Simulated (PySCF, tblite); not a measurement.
Isomers of C5H10SSi. Calculated harmonic vibrations of the isolated species, GFN2-xTB (tblite), most abundant isotopes, no scaling. This tight-binding method is rough: wavenumbers can miss measured ones by several per cent, in bad cases by 10 to 20. Modes of hydrogen on silicon can be 10 to 20 % off. One conformer each.

Electronic energies: PBE0/pcSseg-1 single points on the GFN2-xTB geometries (PySCF, gas phase).

```
                 SMILES  electronic energy, lowest = 0 (kJ/mol)
      C/C=C/C=C/S[SiH3]                                   113.9
      C/C=C/C=C\S[SiH3]                                   114.4
 C[C@@H]1C=C(S[SiH3])C1                                   138.5
   [SiH3]S[C@H]1CC12CC2                                   191.5
C[SiH2]S[C@]12C[C@H]1C2                                   167.9
        C=C[Si]1(SC)CC1                                   130.9
         CS[SiH]1CC=CC1                                     0.0
       C[Si@@H]1CC=CSC1                                    42.5
```

Problem. How do GFN2-xTB zero-point energies change the relative energies?

Solution. 
```json
{"SMILES": "CS[SiH]1CC=CC1", "ZPE (kJ/mol)": "350.4", "of it from modes above 1550 cm⁻¹": "186.0", "electronic (kJ/mol)": "0.0", "with ZPE, lowest = 0 (kJ/mol)": "0.0", "lowest mode (cm⁻¹)": "40", "rings": "1"}
{"SMILES": "C[Si@@H]1CC=CSC1", "ZPE (kJ/mol)": "348.2", "of it from modes above 1550 cm⁻¹": "185.5", "electronic (kJ/mol)": "42.5", "with ZPE, lowest = 0 (kJ/mol)": "40.3", "lowest mode (cm⁻¹)": "71", "rings": "1"}
{"SMILES": "C/C=C/C=C/S[SiH3]", "ZPE (kJ/mol)": "334.2", "of it from modes above 1550 cm⁻¹": "188.7", "electronic (kJ/mol)": "113.9", "with ZPE, lowest = 0 (kJ/mol)": "97.6", "lowest mode (cm⁻¹)": "48", "rings": "0"}
{"SMILES": "C/C=C/C=C\\S[SiH3]", "ZPE (kJ/mol)": "333.6", "of it from modes above 1550 cm⁻¹": "188.7", "electronic (kJ/mol)": "114.4", "with ZPE, lowest = 0 (kJ/mol)": "97.5", "lowest mode (cm⁻¹)": "19", "rings": "0"}
{"SMILES": "C=C[Si]1(SC)CC1", "ZPE (kJ/mol)": "351.3", "of it from modes above 1550 cm⁻¹": "193.3", "electronic (kJ/mol)": "130.9", "with ZPE, lowest = 0 (kJ/mol)": "131.7", "lowest mode (cm⁻¹)": "32", "rings": "1"}
{"SMILES": "C[C@@H]1C=C(S[SiH3])C1", "ZPE (kJ/mol)": "339.9", "of it from modes above 1550 cm⁻¹": "178.3", "electronic (kJ/mol)": "138.5", "with ZPE, lowest = 0 (kJ/mol)": "128.0", "lowest mode (cm⁻¹)": "37", "rings": "1"}
{"SMILES": "C[SiH2]S[C@]12C[C@H]1C2", "ZPE (kJ/mol)": "341.8", "of it from modes above 1550 cm⁻¹": "173.6", "electronic (kJ/mol)": "167.9", "with ZPE, lowest = 0 (kJ/mol)": "159.3", "lowest mode (cm⁻¹)": "24", "rings": "2"}
{"SMILES": "[SiH3]S[C@H]1CC12CC2", "ZPE (kJ/mol)": "340.1", "of it from modes above 1550 cm⁻¹": "180.0", "electronic (kJ/mol)": "191.5", "with ZPE, lowest = 0 (kJ/mol)": "181.2", "lowest mode (cm⁻¹)": "53", "rings": "2"}
```

The zero-point energies span 17.7 kJ/mol, from `C/C=C/C=C\S[SiH3]` to `C=C[Si]1(SC)CC1`. The lowest isomer stays, but the order above it changes.

Problem. And how do the electronic energies of GFN2-xTB itself compare?

Solution. `CS[SiH]1CC=CC1` 0.5; `C[Si@@H]1CC=CSC1` 72.5; `C/C=C/C=C/S[SiH3]` 8.4; `C/C=C/C=C\S[SiH3]` 15.0; `C=C[Si]1(SC)CC1` 198.1; `C[C@@H]1C=C(S[SiH3])C1` 0.0; `C[SiH2]S[C@]12C[C@H]1C2` 106.6; `[SiH3]S[C@H]1CC12CC2` 32.0 kJ/mol, lowest = 0. Against the energies above, taken from the same isomer `CS[SiH]1CC=CC1`, the largest difference is 160.0 kJ/mol.

Problem. What do entropy and thermal enthalpy add at 298.15 K and 1 bar (rigid rotor, harmonic oscillator, one conformer each)?

Solution. 
| SMILES | point group | symmetry number | S (J/(mol K)) | H − H(0) (kJ/mol) | ZPE + H − H(0) − TS (kJ/mol) |
| --- | --- | --- | --- | --- | --- |
| CS[SiH]1CC=CC1 | C1 | 1 | 402.9 | 26.95 | 257.2 |
| C[Si@@H]1CC=CSC1 | C1 | 1 | 392.1 | 26.61 | 257.9 |
| C=C[Si]1(SC)CC1 | C1 | 1 | 422.8 | 29.54 | 254.8 |
| C[C@@H]1C=C(S[SiH3])C1 | C1 | 1 | 400.7 | 27.24 | 247.7 |
| [SiH3]S[C@H]1CC12CC2 | C1 | 1 | 394.4 | 26.39 | 248.8 |

Not tabulated: `C/C=C/C=C/S[SiH3]` (point group not settled); `C/C=C/C=C\S[SiH3]` (lowest mode only 19 cm⁻¹); `C[SiH2]S[C@]12C[C@H]1C2` (lowest mode only 24 cm⁻¹).

Wall times with 17 atoms in the input, where recorded: PBE0/pcSseg-1 NMR shielding in PySCF (8 runs), 29 s to 1.8 min each. They ran on one thread of various Arm Neoverse and Intel Xeon processors (where recorded). Each time covers all that its run computed. Some hosts were shared with other jobs.
